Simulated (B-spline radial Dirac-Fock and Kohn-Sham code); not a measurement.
## The K-LL Auger spectrum of Fm⁴⁶⁺

System: Fm⁴⁶⁺ in the configuration [Kr] 4d10 4f8.

The computed values come from a radial finite-basis atomic code: ΔSCF Dirac-Fock with Breit, self-energy and vacuum polarisation, finite nucleus, configuration average. The two-hole levels come from diagonalising the Coulomb interaction among the jj configurations; intensities are independent-particle Coulomb rates. Kinetic energies are from the vacuum level. No correlation. Open outer shells are spectators and are not coupled to the holes. The rates lack the Breit term, which in heavy atoms raises K-L1L1 and K-L1L2. Labels follow the leading weight; the literature often keeps the label of the LS limit.

| kinetic energy (eV) | J | leading jj holes (weight) | leading LS term (weight) | intensity (%) |
| --- | --- | --- | --- | --- |
| 84341.1 | 0 | L1L1 (1.00) | ¹S0 (1.00) | 17.9 |
| 85279.2 | 1 | L1L2 (1.00) | ³P1 (0.65) | 26.6 |
| 85339.4 | 0 | L1L2 (1.00) | ³P0 (1.00) | 5.3 |
| 86096.6 | 0 | L2L2 (1.00) | ³P0 (0.66) | 2.2 |
| 91052.7 | 1 | L1L3 (1.00) | ¹P1 (0.65) | 9.6 |
| 91175.9 | 2 | L1L3 (1.00) | ³P2 (1.00) | 3.2 |
| 91984.1 | 2 | L2L3 (1.00) | ¹D2 (0.67) | 27.3 |
| 92018.7 | 1 | L2L3 (1.00) | ³P1 (1.00) | 0.3 |
| 97752.2 | 0 | L3L3 (1.00) | ¹S0 (0.66) | 0.6 |
| 97825.0 | 2 | L3L3 (1.00) | ³P2 (0.67) | 7.0 |

The strongest line, by its leading LS label ¹D2, lies at 91984.1 eV. The mean weight of the leading component is 1.00 in jj and 0.80 in LS coupling, so jj labels describe these levels better.
